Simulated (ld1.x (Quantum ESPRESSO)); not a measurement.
# What one change does to a pseudopotential (polonium, TM)

```json
{
 "Element": "polonium",
 "Generator": "ld1.x (Quantum ESPRESSO) 7.5",
 "Type": "norm-conserving Troullier–Martins (Kleinman–Bylander form)",
 "Functional": "LDA (PZ)",
 "Relativity": "scalar-relativistic",
 "Frozen core": "[Xe] 4f14",
 "Valence charge": "16",
 "Reference configuration": "5d10 6s2 6p4",
 "Partial waves": "6p (bound): rc 1.85 bohr; 5d (bound): rc 1.45 bohr; 6s (bound): rc 1.50 bohr",
 "Local potential": "the s channel",
 "Core correction": "none"
}
```

All-electron outer shells of the reference configuration (LDA (PZ), scalar-relativistic, ld1.x):

```csv
shell,level (eV),outermost node (bohr),outermost maximum (bohr)
5s,-172.13,0.43,0.76
5p,-106.27,0.47,0.83
5d,-33.33,0.50,0.99
6s,-17.20,0.96,1.79
6p,-5.82,1.11,2.30
```

Change: wave 6s (bound): rc 1.50 bohr becomes 6s (bound): rc 2.16 bohr.

Cutoffs: the cutoffs (Ry, on a coarse ladder) from which the occupation-weighted sum of valence levels, in a spherical-Bessel basis at the reference potential, stays within 10 and 1 mRy of its value at 400 Ry; they do not see the model core or the augmentation charge, which bear on the density cutoff. Errors are all-electron minus pseudo energies relative to the spin-unpolarised reference configuration.

Task: What does the change do?

Result: The potential gets softer (70 Ry and 140 Ry → 60 Ry and 100 Ry); of the 9 tests that both files solve, the error grows in 3 and shrinks in 3 by more than 15 % and 0.3 meV (median size 2.3 → 2.1 meV); neither file shows a bound ghost. A larger radius leaves more room for a smooth pseudo-wave, so fewer plane waves are needed.

```tsv
quantity	base	changed
cutoff, loose	70 Ry	60 Ry
cutoff, tight	140 Ry	100 Ry
loose cutoff by channel (10 mRy a level)	p 25 Ry, d 50 Ry, s 40 Ry	p 25 Ry, d 50 Ry, s 21 Ry
bound ghosts	none	none
error for 5d10 6s2 6p3, meV [ΔE 9.43 eV]	-2.3	-1.9
error for 5d10 6s2 6p2, meV [ΔE 26.72 eV]	-2.0	-0.6
error for 5d10 6s2 6p1, meV [ΔE 52.59 eV]	+1.3	+2.4
error for 5d9 6s2 6p5, meV [ΔE 29.28 eV]	-104	-148
error for 5d10 6s1 6p5, meV [ΔE 11.56 eV]	0.0	-2.1
error for 5d10 6s2 6p4.3, meV [ΔE -1.44 eV]	+0.8	+0.8
error for 5d10 6s2 6p0, meV [ΔE 87.61 eV]	+4.8	-1.6
error for 5d10 6s2 6p4 (spin-polarised), meV [ΔE -0.44 eV]	+6.6	+6.5
error for 5d10 6s2 6p3 (spin-polarised), meV [ΔE 8.22 eV]	+16	+16
```

Cost: of two timed runs behind this, the shorter took 2.2 s of wall time and the longer 2.3 s, on one thread (processor not recorded).
